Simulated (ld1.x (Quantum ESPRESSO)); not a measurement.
## PBE ultrasoft dataset for V, scalar-relativistic all-electron reference.

```
Element                 : vanadium (V)
Generator               : ld1.x (Quantum ESPRESSO) 7.5
Type                    : ultrasoft
Functional              : PBE
Relativity              : scalar-relativistic
Frozen core             : [Ar]
Valence charge          : 5
Reference configuration : 3d3 4s2 4p0
Partial waves           : 4s (bound): rcut 2.75, rcutus 3.05 bohr; 4s channel at 0.55 Ry: rcut 2.75, rcutus 3.05 bohr; 4p (bound, empty): rcut 2.55, rcutus 2.85 bohr; 4p channel at 1.75 Ry: rcut 2.55, rcutus 2.85 bohr; 3d (bound): rcut 1.70, rcutus 2.25 bohr; 3d channel at 3.2 Ry: rcut 1.70, rcutus 2.25 bohr
Local potential         : all-electron potential smoothed inside 1.90 bohr (lloc = -1)
Core correction         : a·sin(br)/r model core, default radius (core density twice the valence density)
Augmentation charge     : built from norm-conserving waves at rcut, not smoothed further
```

All-electron outer shells of the reference configuration (PBE, scalar-relativistic, ld1.x):

| shell | level (eV) | outermost node (bohr) | outermost maximum (bohr) |
| --- | --- | --- | --- |
| 3s | -70.24 | 0.38 | 0.82 |
| 3p | -44.04 | 0.35 | 0.84 |
| 3d | -5.16 | – | 0.90 |
| 4s | -4.70 | 1.17 | 2.76 |
| 4p | -1.44 | 1.30 | 3.63 |

Problem. Does the generator finish with these settings?

Solution. No. ld1.x (Quantum ESPRESSO) 7.5 stopped with "run_pseudo: Errors in PS-KS equation": the pseudo-atom solver did not find the valence states with the expected number of nodes, which is the usual sign of a ghost state. Before that it printed "Warning: n=3, l=2 expected 0 nodes, found 1".

Cost: the calculation behind this lasted 0.63 s of wall time on one thread (processor not recorded).
